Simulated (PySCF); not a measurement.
Compound: [WH(CO)5]-, C₅HO₅W (charge -1 and singlet state).
Cartesian coordinates in Å at the PBE0-D3(BJ)/def2-SVP level; atoms count from 1:
```xyz
12
C5HO5W angstrom
W      0.0104   -0.0054    0.1196
H     -0.0069   -0.0168    1.9538
C      0.0164   -0.0040   -1.8997
O      0.0164   -0.0090   -3.0622
C      2.0530    0.0038    0.2808
O      3.2010    0.0083    0.4084
C     -2.0340   -0.0151    0.2599
O     -3.1828   -0.0198    0.3772
C      0.0019    2.0320    0.3267
O     -0.0034    3.1741    0.4985
C      0.0198   -2.0437    0.3126
O      0.0238   -3.1873    0.4752
```

The closed-shell ground state was solved at several levels (PySCF, density fitting, gas phase). Atoms past krypton carry effective core potentials; spin–orbit coupling is left out. The geometry's basis has no diffuse functions, a weakness for an anion. No diffuse functions stand in pcSseg-1 (def2-TZVP on W), which bears on an anion's orbital energies.

```json
{"level": "PBE0/pcSseg-1 (def2-TZVP on W)", "basis functions": "215", "total energy (Eh)": "-633.8713", "HOMO (eV)": "-2.01", "LUMO (eV)": "2.76", "gap (eV)": "4.77"}
{"level": "PBE0/def2-SVPD", "basis functions": "258", "total energy (Eh)": "-633.4958", "HOMO (eV)": "-2.16", "LUMO (eV)": "2.57", "gap (eV)": "4.73"}
```

(1) What might B3LYP/pcSseg-1 (def2-TZVP on W) (215 basis functions) give for the same quantities?

(2) Over all these levels, which gives the widest orbital gap and which the narrowest?

## Answers

(1) Total energy -634.5340 Eh, HOMO -1.80 eV, LUMO 2.57 eV, gap 4.37 eV.

(2) PBE0/pcSseg-1 (def2-TZVP on W) (global hybrid, 25 % exact exchange) has the widest, 4.77 eV, and B3LYP/pcSseg-1 (def2-TZVP on W) (global hybrid, 20 % exact exchange) the narrowest, 4.37 eV. The two share the basis. From the narrowest to the widest the HOMO moves by -0.21 eV and the LUMO by +0.19 eV.

Wall time of the runs with 12 atoms in the input: B3LYP/pcSseg-1 W:def2-TZVP NMR shielding, 40 s; PBE0/pcSseg-1 W:def2-TZVP NMR shielding, 60 s; TDDFT PBE0/def2-SVPD, 95 s. They ran on one thread of Arm Neoverse V1. This isn't a like-for-like benchmark. The hosts were shared, so the times are rough.
